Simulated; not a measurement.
Reactions of `[SiH3]N[SiH2][SiH2]Cl`.

Gas-phase electronic energies from the program, PBE0-D4/def2-TZVP geometries. CBS: MP2 limit from def2 TZ/QZ plus the TZ coupled-cluster correction, frozen cores. This one scheme is used for every species. Functionals use def2-TZVPP. Elements past krypton have def2 core potentials. For Br, Cd, Se outer-core shells are correlated without core-valence functions, which leaves a few kJ/mol of doubt a bond. Scalar relativity is left out up to krypton. One conformer a species, not always the lowest.

```json
{"reaction": "`[SiH3]N[SiH2][SiH2]Cl` + HBr → `[SiH3]N[SiH2]Br` + `[SiH3]Cl`", "ωB97X-V (kcal/mol)": "-26.2", "CCSD/CBS(def2) (kcal/mol)": "-27.8", "B2PLYP (kcal/mol)": "-28.4", "PBE0-D4 (kcal/mol)": "-24.3"}
{"reaction": "`[SiH3]N[SiH2][SiH2]Cl` + `NB[SeH]` → `NB[Se][SiH3]` + `N[SiH2][SiH2]Cl`", "ωB97X-V (kcal/mol)": "-0.9", "CCSD/CBS(def2) (kcal/mol)": "-1.1", "B2PLYP (kcal/mol)": "-1.2", "PBE0-D4 (kcal/mol)": "-2.6"}
{"reaction": "`[SiH3]N[SiH2][SiH2]Cl` + `N[Si](Cl)(Cl)Cl` → `Cl[SiH2]N[Si](Cl)(Cl)Cl` + `[SiH3]N[SiH3]`", "ωB97X-V (kcal/mol)": "-16.3", "CCSD/CBS(def2) (kcal/mol)": "-17.5", "B2PLYP (kcal/mol)": "-17.8", "PBE0-D4 (kcal/mol)": "-13.7"}
{"reaction": "`[SiH3]N[SiH2][SiH2]Cl` + `CCS` → `CCS[SiH3]` + `N[SiH2][SiH2]Cl`", "ωB97X-V (kcal/mol)": "-0.2", "CCSD/CBS(def2) (kcal/mol)": "0.0", "B2PLYP (kcal/mol)": "-0.6", "PBE0-D4 (kcal/mol)": "-1.6"}
{"reaction": "`[SiH3]N[SiH2][SiH2]Cl` + `NBO` → `NBO[SiH2]Cl` + `[SiH3]N[SiH3]`", "ωB97X-V (kcal/mol)": "-25.4", "CCSD/CBS(def2) (kcal/mol)": "-27.0", "B2PLYP (kcal/mol)": "-28.2", "PBE0-D4 (kcal/mol)": "-21.6"}
{"reaction": "`[SiH3]N[SiH2][SiH2]Cl` + `C[SiH2]C` → `C[SiH](C)[SiH2]Cl` + `[SiH3]N[SiH3]`", "ωB97X-V (kcal/mol)": "-0.9", "CCSD/CBS(def2) (kcal/mol)": "-1.1", "B2PLYP (kcal/mol)": "-1.4", "PBE0-D4 (kcal/mol)": "-0.8"}
{"reaction": "`[SiH3]N[SiH2][SiH2]Cl` + H₂O → `O[SiH2]N[SiH3]` + `[SiH3]Cl`", "ωB97X-V (kcal/mol)": "-26.6", "CCSD/CBS(def2) (kcal/mol)": "-27.2", "B2PLYP (kcal/mol)": "-29.6", "PBE0-D4 (kcal/mol)": "-22.7"}
{"reaction": "`[SiH3]N[SiH2][SiH2]Cl` + `F[Si](S)(Cl)Cl` → `F[Si](Cl)(Cl)S[SiH2]Cl` + `[SiH3]N[SiH3]`", "ωB97X-V (kcal/mol)": "-15.8", "CCSD/CBS(def2) (kcal/mol)": "-16.6", "B2PLYP (kcal/mol)": "-16.8", "PBE0-D4 (kcal/mol)": "-14.9"}
{"reaction": "`[SiH3]N[SiH2][SiH2]Cl` + `N=CO` → `O/C=N/[SiH2]Cl` + `[SiH3]N[SiH3]`", "ωB97X-V (kcal/mol)": "-16.1", "CCSD/CBS(def2) (kcal/mol)": "-16.9", "B2PLYP (kcal/mol)": "-18.7", "PBE0-D4 (kcal/mol)": "-13.6"}
{"reaction": "`[SiH3]N[SiH2][SiH2]Cl` + `[OH][Cd][O][SiH3]` → `[SiH3][O][Cd][O][SiH3]` + `N[SiH2][SiH2]Cl`", "ωB97X-V (kcal/mol)": "-12.7", "CCSD/CBS(def2) (kcal/mol)": "-12.7", "B2PLYP (kcal/mol)": "-13.8", "PBE0-D4 (kcal/mol)": "-11.2"}
```

(1) Give the CCSD(T)/CBS values in the same order. (Estimate.)

Largest T1 diagnostic: 0.016, for `[OH][Cd][O][SiH3]`.

Results:

(1) The program gave: -27.2, -1.5, -17.3, -0.3, -26.1, -1.0, -26.3, -16.8, -16.4, -12.1 kcal/mol.

Wall-clock times of runs on species here (2 to 14 atoms): PBE0-D4/def2-TZVPP single point (24 runs), 0.2 to 10 s each on 2 to 4 threads, plus one NVIDIA H100 GPU for 4 of the runs; wB97X-V/def2-TZVPP single point (24 runs), 0.5 to 16 s each on 2 to 4 threads, plus one NVIDIA H100 GPU for 4 of the runs; CCSD(T)/def2-TZVPP single point (24 runs), 0.3 s to 10 min each on 2 to 4 threads, plus one NVIDIA H100 GPU for 7 of the runs; PBE0-D4/def2-TZVP relaxation (24 runs), 0.8 s to 2.3 min each on 2 to 4 threads, plus one NVIDIA H100 GPU for 4 of the runs; PBE0-D4/def2-TZVP vibrational analysis (17 runs), 0.8 s to 6.6 min each on 2 to 4 threads, plus one NVIDIA H100 GPU for one of the runs. They ran on various AMD EPYC, Arm Neoverse and Intel Xeon processors (where recorded). Some hosts and some GPUs were shared, and the program was a development build.
